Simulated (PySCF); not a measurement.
PySCF input (MN15/def2-TZVPD):

```python
from pyscf import gto, scf, dft

mol = gto.M(
    atom='''
    Ge   -0.00295088   -0.00102521    0.06606827
    H     0.03968345   -1.12074649   -1.07507425
    H     0.05474478    1.15355319   -1.03911028
    ''',
    basis='def2-tzvpd',
    charge=0,
    spin=0,
    verbose=4,
)

mf = dft.RKS(mol, xc='mn15').density_fit(auxbasis='def2-universal-jkfit')
mf.grids.level = 4
mf.conv_tol = 1e-9
mf.max_cycle = 100
mf.max_memory = 1500
mf.kernel()
if not mf.converged:
    mf = mf.newton()
    mf.kernel(mf.make_rdm1())
mf.analyze()
```

Output:

```
PySCF version 2.14.0

[INPUT] verbose = 4
[INPUT] num. atoms = 3
[INPUT] num. electrons = 34
[INPUT] charge = 0
[INPUT] spin (= nelec alpha-beta = 2S) = 0
[INPUT] symmetry False subgroup None
[INPUT] Mole.unit = angstrom
[INPUT] Symbol           X                Y                Z      unit          X                Y                Z       unit  Magmom
[INPUT]  1 Ge    -0.002950880000  -0.001025210000   0.066068270000 AA   -0.005576355026  -0.001937366120   0.124850935824 Bohr   0.0
[INPUT]  2 H      0.039683450000  -1.120746490000  -1.075074250000 AA    0.074990852178  -2.117903921168  -2.031595896072 Bohr   0.0
[INPUT]  3 H      0.054744780000   1.153553190000  -1.039110280000 AA    0.103452640950   2.179899599218  -1.963633842420 Bohr   0.0

nuclear repulsion = 21.4088336263744
number of shells = 28
number of NR pGTOs = 128
number of NR cGTOs = 72
basis = def2-tzvpd
ecp = {}

******** <class 'pyscf.df.df_jk.DFRKS'> ********
method = DFRKS
initial guess = minao
damping factor = 0
level_shift factor = 0
DIIS = <class 'pyscf.scf.diis.CDIIS'>
diis_start_cycle = 1
diis_space = 8
diis_damp = 0
SCF conv_tol = 1e-09
SCF conv_tol_grad = None
SCF max_cycles = 100
direct_scf = False
XC library pyscf.dft.libxc version 7.1.2
    S. Lehtola, C. Steigemann, M. J. T. Oliveira, and M. A. L. Marques,  SoftwareX 7, 1–5 (2018)
XC functionals = mn15
    H. S. Yu, X. He, S. L. Li, and D. G. Truhlar,  Chem. Sci. 7, 5032–5051 (2016)
    H. S. Yu, X. He, S. L. Li, and D. G. Truhlar,  Chem. Sci. 7, 5032–5051 (2016)
radial grids:
    Treutler-Ahlrichs [JCP 102, 346 (1995); DOI:10.1063/1.469408] (M4) radial grids

becke partition: Becke, JCP 88, 2547 (1988); DOI:10.1063/1.454033
pruning grids: <function nwchem_prune>
grids dens level: 4
symmetrized grids: False
atomic radii adjust function: <function treutler_atomic_radii_adjust>
small_rho_cutoff = 0
Set gradient conv threshold to 3.16228e-05
Initial guess from minao.
tot grids = 61608
******** <class 'pyscf.df.df.DF'> ********
auxbasis = def2-universal-jkfit
init E= -2077.5943606719
  HOMO = -0.229599925114733  LUMO = -0.117139687813125  gap/eV = 3.06020
cycle= 1 E= -2078.39700129083  delta_E= -0.803  |g|= 0.866  |ddm|= 1.54
  HOMO = -0.301494047618124  LUMO = -0.130510752526619  gap/eV = 4.65269
cycle= 2 E= -2078.38362143347  delta_E= 0.0134  |g|= 0.999  |ddm|= 0.881
  HOMO = -0.276859709638979  LUMO = -0.100555919995058  gap/eV = 4.79747
cycle= 3 E= -2078.44710283061  delta_E= -0.0635  |g|= 0.00808  |ddm|= 0.445
  HOMO = -0.276336598345618  LUMO = -0.0979545169564187  gap/eV = 4.85402
cycle= 4 E= -2078.4471234096  delta_E= -2.06e-05  |g|= 0.00404  |ddm|= 0.0198
  HOMO = -0.277041926315294  LUMO = -0.0987741785757423  gap/eV = 4.85091
cycle= 5 E= -2078.44712782487  delta_E= -4.42e-06  |g|= 0.000538  |ddm|= 0.00723
  HOMO = -0.27698010069476  LUMO = -0.0987514319952334  gap/eV = 4.84985
cycle= 6 E= -2078.44712794242  delta_E= -1.18e-07  |g|= 0.000112  |ddm|= 0.00139
  HOMO = -0.276974329137027  LUMO = -0.0987459233267067  gap/eV = 4.84984
cycle= 7 E= -2078.44712794888  delta_E= -6.46e-09  |g|= 2.05e-05  |ddm|= 0.000526
  HOMO = -0.276979507418862  LUMO = -0.0987522540366381  gap/eV = 4.84981
cycle= 8 E= -2078.44712794925  delta_E= -3.75e-10  |g|= 3.39e-06  |ddm|= 0.000199
  HOMO = -0.276978642455408  LUMO = -0.0987514569180821  gap/eV = 4.84981
Extra cycle  E= -2078.44712794927  delta_E= -1.41e-11  |g|= 2.36e-06  |ddm|= 2.53e-05
converged SCF energy = -2078.44712794927
**** SCF Summaries ****
Total Energy =                       -2078.447127949266815
Nuclear Repulsion Energy =              21.408833626374427
One-electron Energy =                -2936.562548604053518
Two-electron Energy =                  836.706587028412400
Two-electron Coulomb Energy =          916.641580788171382
DFT Exchange-Correlation Energy =      -79.934993759758967
HOMO-LUMO gap [eV] =                     4.849808744914329
**** MO energy ****
MO #1   energy= -396.214494596282  occ= 2
MO #2   energy= -48.7428613742113  occ= 2
MO #3   energy= -44.0108056185556  occ= 2
MO #4   energy= -44.0055396622786  occ= 2
MO #5   energy= -44.0040129165263  occ= 2
MO #6   energy= -5.94769073377996  occ= 2
MO #7   energy= -4.35346524461173  occ= 2
MO #8   energy= -4.3392517481376   occ= 2
MO #9   energy= -4.33586999667943  occ= 2
MO #10  energy= -1.29987801235686  occ= 2
MO #11  energy= -1.29646472255992  occ= 2
MO #12  energy= -1.29383909441927  occ= 2
MO #13  energy= -1.28433263898305  occ= 2
MO #14  energy= -1.2825944490277   occ= 2
MO #15  energy= -0.555056020181602 occ= 2
MO #16  energy= -0.349492284609549 occ= 2
MO #17  energy= -0.276978642455408 occ= 2
MO #18  energy= -0.0987514569180821 occ= 0
MO #19  energy= 0.0457398788543334 occ= 0
MO #20  energy= 0.04780973136184   occ= 0
MO #21  energy= 0.108949689759097  occ= 0
MO #22  energy= 0.121101451956713  occ= 0
MO #23  energy= 0.124984954738847  occ= 0
MO #24  energy= 0.126222824114821  occ= 0
MO #25  energy= 0.160341680496922  occ= 0
MO #26  energy= 0.17711444038121   occ= 0
MO #27  energy= 0.213939705207256  occ= 0
MO #28  energy= 0.218554001109038  occ= 0
MO #29  energy= 0.257393206194064  occ= 0
MO #30  energy= 0.278301006696431  occ= 0
MO #31  energy= 0.284434389255703  occ= 0
MO #32  energy= 0.3008556954064    occ= 0
MO #33  energy= 0.35823990818867   occ= 0
MO #34  energy= 0.367631438788347  occ= 0
MO #35  energy= 0.372008037177031  occ= 0
MO #36  energy= 0.378611796448065  occ= 0
MO #37  energy= 0.437698269671566  occ= 0
MO #38  energy= 0.465720671730955  occ= 0
MO #39  energy= 0.481557775975912  occ= 0
MO #40  energy= 0.522401993354312  occ= 0
MO #41  energy= 0.56975475627732   occ= 0
MO #42  energy= 0.628890317878559  occ= 0
MO #43  energy= 0.691645605119096  occ= 0
MO #44  energy= 1.01231317800419   occ= 0
MO #45  energy= 1.01486187889912   occ= 0
MO #46  energy= 1.02208519598448   occ= 0
MO #47  energy= 1.04496010439223   occ= 0
MO #48  energy= 1.05715531406126   occ= 0
MO #49  energy= 1.06478121752272   occ= 0
MO #50  energy= 1.09187216299832   occ= 0
MO #51  energy= 1.09325870255388   occ= 0
MO #52  energy= 1.11515714984298   occ= 0
MO #53  energy= 1.14676504256376   occ= 0
MO #54  energy= 1.21835887923095   occ= 0
MO #55  energy= 1.2461261565421    occ= 0
MO #56  energy= 1.7254323968128    occ= 0
MO #57  energy= 1.7847463648965    occ= 0
MO #58  energy= 1.85271575724382   occ= 0
MO #59  energy= 1.94663175247605   occ= 0
MO #60  energy= 2.24335445189835   occ= 0
MO #61  energy= 2.38842138045239   occ= 0
MO #62  energy= 2.52771650161134   occ= 0
MO #63  energy= 2.60618586527794   occ= 0
MO #64  energy= 2.68526147419443   occ= 0
MO #65  energy= 2.68657050357137   occ= 0
MO #66  energy= 2.70363154062918   occ= 0
MO #67  energy= 2.75884568859232   occ= 0
MO #68  energy= 2.84435541441855   occ= 0
MO #69  energy= 3.61760784787434   occ= 0
MO #70  energy= 3.94707864119568   occ= 0
MO #71  energy= 4.17874744066337   occ= 0
MO #72  energy= 5.31841150265168   occ= 0
 ** Mulliken pop on meta-lowdin orthogonal AOs  **
 ** Mulliken pop  **
pop of  0 Ge 1s           1.99997
pop of  0 Ge 2s           1.99933
pop of  0 Ge 3s           1.99656
pop of  0 Ge 4s           1.72470
pop of  0 Ge 5s           0.00503
pop of  0 Ge 6s           0.00258
pop of  0 Ge 7s           0.00045
pop of  0 Ge 2px          1.99995
pop of  0 Ge 2py          1.99996
pop of  0 Ge 2pz          1.99996
pop of  0 Ge 3px          1.99941
pop of  0 Ge 3py          1.99958
pop of  0 Ge 3pz          1.99964
pop of  0 Ge 4px          0.00281
pop of  0 Ge 4py          0.84903
pop of  0 Ge 4pz          1.22130
pop of  0 Ge 5px          0.00026
pop of  0 Ge 5py          0.00540
pop of  0 Ge 5pz          0.00250
pop of  0 Ge 6px          0.00007
pop of  0 Ge 6py          0.00006
pop of  0 Ge 6pz          0.00035
pop of  0 Ge 3dxy         1.99963
pop of  0 Ge 3dyz         1.99931
pop of  0 Ge 3dz^2        1.99962
pop of  0 Ge 3dxz         1.99962
pop of  0 Ge 3dx2-y2      1.99950
pop of  0 Ge 4dxy         0.00022
pop of  0 Ge 4dyz         0.00585
pop of  0 Ge 4dz^2        0.00277
pop of  0 Ge 4dxz         0.00023
pop of  0 Ge 4dx2-y2      0.00211
pop of  0 Ge 5dxy         0.00010
pop of  0 Ge 5dyz         0.00224
pop of  0 Ge 5dz^2        0.00222
pop of  0 Ge 5dxz         0.00012
pop of  0 Ge 5dx2-y2      0.00157
pop of  0 Ge 6dxy         0.00003
pop of  0 Ge 6dyz         0.00015
pop of  0 Ge 6dz^2        0.00018
pop of  0 Ge 6dxz         0.00003
pop of  0 Ge 6dx2-y2      0.00014
pop of  0 Ge 7dxy         0.00001
pop of  0 Ge 7dyz         0.00007
pop of  0 Ge 7dz^2        0.00002
pop of  0 Ge 7dxz         0.00001
pop of  0 Ge 7dx2-y2      0.00011
pop of  0 Ge 4f-3         0.00002
pop of  0 Ge 4f-2         0.00001
pop of  0 Ge 4f-1         0.00002
pop of  0 Ge 4f+0         0.00008
pop of  0 Ge 4f+1         0.00001
pop of  0 Ge 4f+2         0.00033
pop of  0 Ge 4f+3         0.00000
pop of  1 H 1s            1.08253
pop of  1 H 2s            0.00139
pop of  1 H 3s            0.00048
pop of  1 H 2px           0.00002
pop of  1 H 2py           0.00070
pop of  1 H 2pz           0.00108
pop of  1 H 3px           0.00000
pop of  1 H 3py           0.00031
pop of  1 H 3pz           0.00087
pop of  2 H 1s            1.08253
pop of  2 H 2s            0.00139
pop of  2 H 3s            0.00048
pop of  2 H 2px           0.00002
pop of  2 H 2py           0.00074
pop of  2 H 2pz           0.00104
pop of  2 H 3px           0.00000
pop of  2 H 3py           0.00034
pop of  2 H 3pz           0.00084
 ** Mulliken atomic charges  **
charge of    0Ge =      0.17477
charge of    1H =     -0.08738
charge of    2H =     -0.08738
Dipole moment(X, Y, Z, Debye): -0.00926, -0.00321,  0.20706
```
